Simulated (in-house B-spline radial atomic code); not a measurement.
Am⁺. Computed with a B-spline radial atomic code. Model: all-electron spherical atom, spin shells full or empty, radial basis limit, no spin-orbit coupling, Breit or QED, empty-state partial waves extrapolated as (l+1/2)^-4, RPA, G0W0 and static COHSEX of the highest shell as one setting changes (uncorrelated shells keep exact exchange).

In a row where one electron alone is correlated, RPA and GW hold only self-correlation.

Without the two-electron picture change, core correlation of heavy ions comes too large.

Given: element Am; charge 1; filled core Rn; hamiltonian one-electron scalar X2C; mean-field start LDA VWN5; highest l of empty states 9; nuclear rms radius 5.9048 fm; highest mean-field shell 7s up.

Shell: 5f 7 0, 7s 1 0 (electrons up and down).

```json
{"lowest nl shells left uncorrelated": "0", "RPA correlation energy (hartree)": "-8.8038", "G0W0 level (eV)": "-12.405", "G0W0 minus most complete (meV)": "0", "COHSEX level (eV)": "-14.149"}
{"lowest nl shells left uncorrelated": "1", "RPA correlation energy (hartree)": "?", "G0W0 level (eV)": "?", "G0W0 minus most complete (meV)": "?", "COHSEX level (eV)": "?"}
{"lowest nl shells left uncorrelated": "2", "RPA correlation energy (hartree)": "-8.2702", "G0W0 level (eV)": "-12.405", "G0W0 minus most complete (meV)": "-0.2", "COHSEX level (eV)": "-14.15"}
{"lowest nl shells left uncorrelated": "3", "RPA correlation energy (hartree)": "?", "G0W0 level (eV)": "?", "G0W0 minus most complete (meV)": "?", "COHSEX level (eV)": "?"}
{"lowest nl shells left uncorrelated": "4", "RPA correlation energy (hartree)": "-7.406", "G0W0 level (eV)": "-12.406", "G0W0 minus most complete (meV)": "-0.8", "COHSEX level (eV)": "-14.151"}
{"lowest nl shells left uncorrelated": "5", "RPA correlation energy (hartree)": "-6.7611", "G0W0 level (eV)": "-12.405", "G0W0 minus most complete (meV)": "-0.5", "COHSEX level (eV)": "-14.151"}
{"lowest nl shells left uncorrelated": "6", "RPA correlation energy (hartree)": "-5.6722", "G0W0 level (eV)": "-12.403", "G0W0 minus most complete (meV)": "1.5", "COHSEX level (eV)": "-14.147"}
{"lowest nl shells left uncorrelated": "7", "RPA correlation energy (hartree)": "-5.483", "G0W0 level (eV)": "-12.407", "G0W0 minus most complete (meV)": "-2.1", "COHSEX level (eV)": "-14.156"}
{"lowest nl shells left uncorrelated": "8", "RPA correlation energy (hartree)": "-4.9086", "G0W0 level (eV)": "-12.407", "G0W0 minus most complete (meV)": "-1.9", "COHSEX level (eV)": "-14.157"}
{"lowest nl shells left uncorrelated": "9", "RPA correlation energy (hartree)": "-3.9074", "G0W0 level (eV)": "-12.401", "G0W0 minus most complete (meV)": "3.6", "COHSEX level (eV)": "-14.148"}
{"lowest nl shells left uncorrelated": "10", "RPA correlation energy (hartree)": "-2.4635", "G0W0 level (eV)": "-12.382", "G0W0 minus most complete (meV)": "23.1", "COHSEX level (eV)": "-14.114"}
{"lowest nl shells left uncorrelated": "11", "RPA correlation energy (hartree)": "-2.3207", "G0W0 level (eV)": "-12.388", "G0W0 minus most complete (meV)": "17.3", "COHSEX level (eV)": "-14.128"}
{"lowest nl shells left uncorrelated": "12", "RPA correlation energy (hartree)": "-1.8645", "G0W0 level (eV)": "-12.383", "G0W0 minus most complete (meV)": "21.9", "COHSEX level (eV)": "-14.127"}
{"lowest nl shells left uncorrelated": "13", "RPA correlation energy (hartree)": "-0.98531", "G0W0 level (eV)": "-12.336", "G0W0 minus most complete (meV)": "69.3", "COHSEX level (eV)": "-14.053"}
{"lowest nl shells left uncorrelated": "14", "RPA correlation energy (hartree)": "-0.83782", "G0W0 level (eV)": "-12.353", "G0W0 minus most complete (meV)": "51.5", "COHSEX level (eV)": "-14.107"}
{"lowest nl shells left uncorrelated": "15", "RPA correlation energy (hartree)": "-0.3376", "G0W0 level (eV)": "-12.07", "G0W0 minus most complete (meV)": "335.3", "COHSEX level (eV)": "-13.875"}
{"lowest nl shells left uncorrelated": "16", "RPA correlation energy (hartree)": "-0.017813", "G0W0 level (eV)": "-11.633", "G0W0 minus most complete (meV)": "771.8", "COHSEX level (eV)": "-12.748"}
```

**Question.** What follows for lowest nl shells left uncorrelated = 3?

**Answer.** RPA correlation energy -7.6123 hartree; G0W0 level -12.405 eV; G0W0 minus most complete 0.1 meV; COHSEX level -14.149 eV.

**Question.** What follows for lowest nl shells left uncorrelated = 1?

**Answer.** RPA correlation energy -8.4997 hartree; G0W0 level -12.405 eV; G0W0 minus most complete 0 meV; COHSEX level -14.149 eV.

Timing: 17 timed runs behind this took 1.9 to 55 s of wall time each (median 22 s), on one thread of Intel Xeon Platinum 8488C (Sapphire Rapids). The hosts were shared with other jobs, which can slow a run.
